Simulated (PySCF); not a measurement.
H2Cl2FGaS (SMILES S.[F][Ga]([Cl])[Cl]), singlet, geometry from GFN2-xTB (such geometries of metal compounds can be far from the true shape). Base run: DF-CAMB3LYP/pcseg-0 (PySCF).

The PySCF input:
```python
from pyscf import gto, scf, dft

mol = gto.M(
    atom='''
Ga    0.36567183    0.08257339    0.04174318
F     1.02012939   -1.59770621    0.11174612
Cl    0.19888300    0.98890460    1.91471493
Cl    0.65472014    1.02038127   -1.79941902
S    -2.00196977   -1.15547769   -0.24763400
H    -1.36390136   -1.95960945   -1.10186018
H    -1.63282663   -1.89102630    0.80422040
''',
    basis='pcseg-0',
    verbose=4,
    max_memory=1800,
)

mf = dft.RKS(mol)
mf.xc = 'camb3lyp'
mf = mf.density_fit(auxbasis='def2-universal-jkfit')
mf.kernel()
```

The job was repeated with other settings on one machine. Differences are taken from the largest basis of the pcseg family in the series, which isn't the basis-set limit (pcseg-3: -10.465 eV). The cheapest run took very roughly 8 core-seconds.

```json
[
 {"setting": "pcseg-0", "basis functions": "74", "cost, times the cheapest (rough)": "1", "difference in HOMO energy (eV)": "-0.250"},
 {"setting": "pcseg-1", "basis functions": "105", "cost, times the cheapest (rough)": "1", "difference in HOMO energy (eV)": "-0.042"},
 {"setting": "pcseg-2", "basis functions": "203", "cost, times the cheapest (rough)": "2", "difference in HOMO energy (eV)": "-0.016"},
 {"setting": "pcseg-3", "basis functions": "386", "cost, times the cheapest (rough)": "6", "difference in HOMO energy (eV)": "reference"}
]
```

Times come from a shared machine, hold the start-up and are rough.
